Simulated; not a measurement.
`[BH2][Al]([Cl])[CH2]OC` → `[CH3][Al]([CH3])[O]BCl`  (isomerisation)

Program: an electronic-structure code. Geometries: PBE0-D4/def2-TZVP. ΔE: electronic, gas phase. CCSD(T)/CBS is the MP2 limit (def2-TZVPP, def2-QZVPP) plus CCSD(T) − MP2 in def2-TZVPP, frozen cores. DFT in def2-TZVPP. B3LYP here is the variant with VWN-RPA as its local correlation; programs differ in this. Each species was taken in one conformer, which may not be the lowest. Close contacts that the SMILES don't draw, and that count in the energies: Cl···Al 2.55 Å in `[CH3][Al]([CH3])[O]BCl`.

```json
{"level": "r2SCAN-D4", "ΔE (kcal/mol)": "-114.6", "difference from CCSD(T)/CBS": "-1.7"}
{"level": "PBE0-D4", "ΔE (kcal/mol)": "-110.4", "difference from CCSD(T)/CBS": "2.5"}
{"level": "B3LYP-D4", "ΔE (kcal/mol)": "-110.2", "difference from CCSD(T)/CBS": "2.7"}
{"level": "ωB97X-V", "ΔE (kcal/mol)": "-109.2", "difference from CCSD(T)/CBS": "3.7"}
{"level": "ωB97M-V", "ΔE (kcal/mol)": "-113.6", "difference from CCSD(T)/CBS": "-0.7"}
{"level": "B2PLYP", "ΔE (kcal/mol)": "-112.4", "difference from CCSD(T)/CBS": "0.5"}
{"level": "PBE", "ΔE (kcal/mol)": "-109.0", "difference from CCSD(T)/CBS": "3.9"}
{"level": "PBE0", "ΔE (kcal/mol)": "-109.9", "difference from CCSD(T)/CBS": "3.0"}
{"level": "B3LYP", "ΔE (kcal/mol)": "-109.3", "difference from CCSD(T)/CBS": "3.6"}
{"level": "HF/def2-TZVPP", "ΔE (kcal/mol)": "-105.0", "difference from CCSD(T)/CBS": "7.9"}
{"level": "SCS-MP2/def2-TZVPP", "ΔE (kcal/mol)": "-113.2", "difference from CCSD(T)/CBS": "-0.3"}
{"level": "CCSD/def2-TZVPP", "ΔE (kcal/mol)": "-110.8", "difference from CCSD(T)/CBS": "2.1"}
{"level": "CCSD(T)/def2-TZVPP", "ΔE (kcal/mol)": "-112.1", "difference from CCSD(T)/CBS": "0.8"}
{"level": "SCS-MP2/def2-QZVPP", "ΔE (kcal/mol)": "-113.9", "difference from CCSD(T)/CBS": "-1.0"}
{"level": "MP2/CBS(def2)", "ΔE (kcal/mol)": "-118.2", "difference from CCSD(T)/CBS": "-5.3"}
{"level": "CCSD/CBS(def2)", "ΔE (kcal/mol)": "-111.7", "difference from CCSD(T)/CBS": "1.2"}
{"level": "CCSD(T)/CBS", "ΔE (kcal/mol)": "-112.9", "difference from CCSD(T)/CBS": "0"}
```

Largest T1 diagnostic among the species: 0.012.

From PBE to PBE0 (25 % exact exchange), in def2-TZVPP and without D4, ΔE moves by −0.9 kcal/mol. In def2-TZVPP, CCSD(T) changes the Hartree–Fock value by −7.1 kcal/mol (the triples alone add −1.3 kcal/mol) and MP2 changes it by −12.4 kcal/mol. The D4 term adds −0.9 kcal/mol with B3LYP and −0.5 kcal/mol with PBE0; it sums over pairs of atoms, weighted by their polarisabilities, and B3LYP, whose exchange is more repulsive, gets the larger term.

CCSD(T)/CBS has its own doubt, a few kJ/mol and more with outer-core shells, so smaller differences from it don't rank the levels.

Wall times of runs on species here (13 atoms): r2SCAN-D4/def2-TZVPP single point (2 runs), 2.6 to 2.7 s each; PBE0-D4/def2-TZVPP single point (2 runs), 2.1 to 3.2 s each; MP2/def2-QZVPP single point (2 runs), 3.3 to 3.8 s each; wB97X-V/def2-TZVPP single point (2 runs), 3.5 to 3.7 s each; CCSD(T)/def2-TZVPP single point (2 runs), 4.3 to 6.5 s each; PBE0-D4/def2-TZVP relaxation (2 runs), 27 s to 2.2 min each. They ran on one NVIDIA H100 GPU, with 2 threads of AMD EPYC 7R13. The hosts and some GPUs were shared, and the program was a development build.
